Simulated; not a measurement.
Molecular dynamics, step by step

C2H6AlClO, closed shell, PBE0-D4/def2-SVP. Settings (timestep in fs, temperature in K; T counts 27 degrees of freedom):

```yaml
hamiltonian: {xc: pbe0, dispersion: d4}
md: {n_steps: 40, timestep: 0.5, temperature: 500, ensemble: nvt_nose_hoover, seed: 863, initial_velocities: maxwell_boltzmann}
```

Start, the saddle point found with PBE0-D4 in triple zeta (not stationary at another level):

Al1  (-0.507, 1.114, 1.013)
C2  (1.258, -0.374, 0.479)
O3  (-1.188, 1.324, -0.654)
C4  (-0.883, 0.201, -1.273)
H5  (0.293, -0.228, -0.338)
Cl6  (-1.810, -0.026, 2.273)
H7  (2.076, 0.327, 0.346)
H8  (1.151, -0.648, 1.529)
H9  (1.502, -1.306, -0.042)
H10  (-1.525, -0.668, -1.104)
H11  (-0.366, 0.284, -2.230)
(Å)

```csv
step,time (fs),potential energy less the start (meV),kinetic energy (meV),T (K)
0,0.00,0.0,581.7,500
2,1.00,25.6,556.5,478
4,2.00,110.4,472.4,406
6,3.00,205.6,377.9,325
8,4.00,270.8,313.0,269
10,5.00,291.7,291.9,251
12,6.00,284.0,299.1,257
14,7.00,277.7,305.4,263
16,8.00,271.7,312.5,269
18,9.00,213.9,371.0,319
20,10.00,77.3,507.1,436
22,11.00,-94.3,678.7,583
24,12.00,-275.6,860.9,740
26,13.00,-492.0,1077.3,926
28,14.00,-711.5,1292.7,1111
30,15.00,-725.2,1302.4,1120
32,16.00,-482.7,1072.7,922
34,17.00,-665.7,1254.0,1078
36,18.00,-1205.0,1779.3,1529
38,19.00,-1383.3,1960.4,1685
40,20.00,-1306.1,1886.0,1621
```

Step 4, positions (Å) and forces (eV/Å):

| atom | x | y | z | Fx | Fy | Fz |
| --- | --- | --- | --- | --- | --- | --- |
| Al1 | -0.513 | 1.107 | 1.017 | 0.179 | -0.101 | -0.044 |
| C2 | 1.272 | -0.359 | 0.481 | -0.627 | -1.991 | -0.330 |
| O3 | -1.184 | 1.329 | -0.659 | 0.065 | -0.077 | -0.319 |
| C4 | -0.879 | 0.203 | -1.283 | 0.147 | 0.042 | -0.334 |
| H5 | 0.271 | -0.250 | -0.332 | 0.095 | -0.045 | -0.257 |
| Cl6 | -1.810 | -0.025 | 2.280 | -0.060 | -0.016 | 0.066 |
| H7 | 2.089 | 0.334 | 0.294 | 0.295 | 0.060 | 0.186 |
| H8 | 1.125 | -0.684 | 1.529 | 0.337 | 0.456 | -0.035 |
| H9 | 1.496 | -1.394 | -0.004 | -0.259 | 1.589 | 0.332 |
| H10 | -1.571 | -0.641 | -1.185 | -0.180 | -0.245 | 0.307 |
| H11 | -0.390 | 0.243 | -2.284 | 0.007 | 0.326 | 0.430 |

Step 24, positions (Å) and forces (eV/Å):

```tsv
atom	x	y	z	Fx	Fy	Fz
Al1	-0.539	1.066	1.022	0.461	-1.429	-2.441
C2	1.305	-0.339	0.494	-0.672	-0.360	1.568
O3	-1.155	1.355	-0.693	-0.069	0.743	1.197
C4	-0.869	0.194	-1.338	1.855	-0.079	1.091
H5	0.121	-0.300	-0.571	-1.653	0.349	-1.562
Cl6	-1.814	-0.018	2.316	-0.032	0.285	0.229
H7	2.161	0.267	0.234	0.440	0.450	-0.177
H8	1.287	-0.502	1.592	0.512	-0.236	-0.209
H9	1.416	-1.362	0.034	-0.450	0.884	0.236
H10	-1.715	-0.489	-1.344	-0.259	-0.639	-0.038
H11	-0.397	0.330	-2.332	-0.132	0.033	0.106
```

Step 34, positions (Å) and forces (eV/Å):

| atom | x | y | z | Fx | Fy | Fz |
| --- | --- | --- | --- | --- | --- | --- |
| Al1 | -0.546 | 1.031 | 0.999 | 0.900 | -2.513 | -3.147 |
| C2 | 1.301 | -0.322 | 0.539 | 0.851 | 2.483 | 2.165 |
| O3 | -1.140 | 1.378 | -0.692 | 0.229 | 0.451 | 2.530 |
| C4 | -0.855 | 0.185 | -1.353 | -5.452 | 3.792 | -3.964 |
| H5 | -0.148 | -0.332 | -0.971 | 5.359 | -4.031 | 3.408 |
| Cl6 | -1.817 | -0.013 | 2.336 | 0.091 | 0.633 | 0.180 |
| H7 | 2.216 | 0.262 | 0.234 | -0.899 | -0.117 | -0.386 |
| H8 | 1.549 | -0.384 | 1.628 | -0.090 | -1.126 | -0.468 |
| H9 | 1.299 | -1.270 | -0.040 | -0.559 | 0.343 | 0.621 |
| H10 | -1.754 | -0.488 | -1.375 | 0.404 | 0.433 | -0.615 |
| H11 | -0.391 | 0.459 | -2.327 | -0.835 | -0.350 | -0.323 |

Last step (40):

```
atom    x (Å)    y (Å)    z (Å)
 Al1  -0.5461   0.9991   0.9722
  C2   1.3049  -0.2932   0.5858
  O3  -1.1293   1.3961  -0.6735
  C4  -0.8720   0.1989  -1.3862
  H5   0.0037  -0.6052  -1.0058
 Cl6  -1.8178  -0.0079   2.3490
  H7   2.1734   0.2566   0.1913
  H8   1.7096  -0.4287   1.5957
  H9   1.1609  -1.1466  -0.0099
 H10  -1.7476  -0.4614  -1.4541
 H11  -0.4738   0.4989  -2.3445
```

The run took about 22 s on 8 CPU threads of an Intel Xeon 6975P-C (shared host).
